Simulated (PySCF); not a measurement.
Input and output

Bi(CH3)2F3 (singlet). PySCF 2.14.0, RKS CAM-B3LYP, Bi def2-SVP with ECP60, C def2-SVP, H def2-SVP, F def2-SVP; non-relativistic Hamiltonian with scalar-relativistic core potentials where named; density fitting; no spin-orbit coupling. Purpose: singlet excitations, Tamm-Dancoff CAM-B3LYP.

```python
mol = gto.M(atom='''
Bi     0.00000    -0.00000     0.00000
C      0.00000    -0.00000     2.25589
H     -0.78029     0.73404     2.51842
H     -0.24555    -1.04277     2.51842
H      1.02584     0.30873     2.51842
C     -0.00000     0.00000    -2.25589
H     -0.78029     0.73404    -2.51842
H      1.02584     0.30873    -2.51842
H     -0.24555    -1.04277    -2.51842
F      2.00595     0.58723     0.00000
F     -1.51153     1.44359     0.00000
F     -0.49442    -2.03082    -0.00000''',
    basis={'Bi': 'def2-SVP', 'C': 'def2-SVP', 'H': 'def2-SVP', 'F': 'def2-SVP'},
    ecp={'Bi': 'def2-SVP'},
    charge=0, spin=0)
mf = dft.RKS(mol, xc='CAMB3LYP')
mf.grids.atom_grid = (50, 194)
mf = mf.density_fit()  # fitting sets: Bi def2-universal-JKFIT, C def2-universal-JKFIT, H def2-universal-JKFIT, F def2-universal-JKFIT
mf.conv_tol = 1e-08; mf.max_cycle = 55
mf.kernel(dm0)  # dm0: converged density of the relaxed state
td = mf.TDA(); td.nstates = 8; td.kernel()
```

Run from Python with OMP_NUM_THREADS=2; the lines above give its settings. Where DIIS fails, smearing, a level shift and second-order steps follow.
It took 94 s on 2 threads of AMD EPYC 7R43 64-Core Processor (Zen 3), with other jobs on the host, from an already converged density.

Question: Where do the frontier levels lie, over both spins?

Answer: HOMO -9.98 eV, LUMO -1.99 eV. 

Question: What does the SCF print?

Answer: 
```
init E= -593.492019473444
cycle= 1 E= -593.498468757728  delta_E= -0.00645  |g|= 0.118  |ddm|= 0.382
cycle= 2 E= -593.495580178496  delta_E= 0.00289  |g|= 0.176  |ddm|= 0.223
cycle= 3 E= -593.500936605202  delta_E= -0.00536  |g|= 0.00745  |ddm|= 0.14
cycle= 4 E= -593.500948802207  delta_E= -1.22e-05  |g|= 0.00291  |ddm|= 0.0136
cycle= 5 E= -593.500950899662  delta_E= -2.1e-06  |g|= 0.00068  |ddm|= 0.00449
cycle= 6 E= -593.500951026436  delta_E= -1.27e-07  |g|= 9.6e-05  |ddm|= 0.000784
cycle= 7 E= -593.500951030419  delta_E= -3.98e-09  |g|= 1.42e-05  |ddm|= 0.000203
Extra cycle  E= -593.500951030478  delta_E= -5.89e-11  |g|= 1.01e-05  |ddm|= 2.75e-05
converged SCF energy = -593.500951030478
```

Question: What are the Mulliken charges and spins?

Answer: 
```csv
atom,charge (e),spin (e)
Bi1,1.241,0.000
C2,-0.237,0.000
H3,0.110,0.000
H4,0.110,0.000
H5,0.110,0.000
C6,-0.237,0.000
H7,0.110,0.000
H8,0.110,0.000
H9,0.110,0.000
F10,-0.477,0.000
F11,-0.477,0.000
F12,-0.477,0.000
```

Question: Which singlet excitations follow (Tamm-Dancoff, 8 states)?

Answer: 
| state | eV | oscillator strength |
| --- | --- | --- |
| 1 | 5.74 | 0.0000 |
| 2 | 5.84 | 0.3462 |
| 3 | 5.85 | 0.0000 |
| 4 | 5.88 | 0.0000 |
| 5 | 5.88 | 0.0000 |
| 6 | 6.08 | 0.0098 |
| 7 | 6.08 | 0.0097 |
| 8 | 7.52 | 0.0188 |

The geometry was relaxed with PBE (Bi def2-SVP with ECP60, C def2-SVP, H def2-SVP, F def2-SVP).
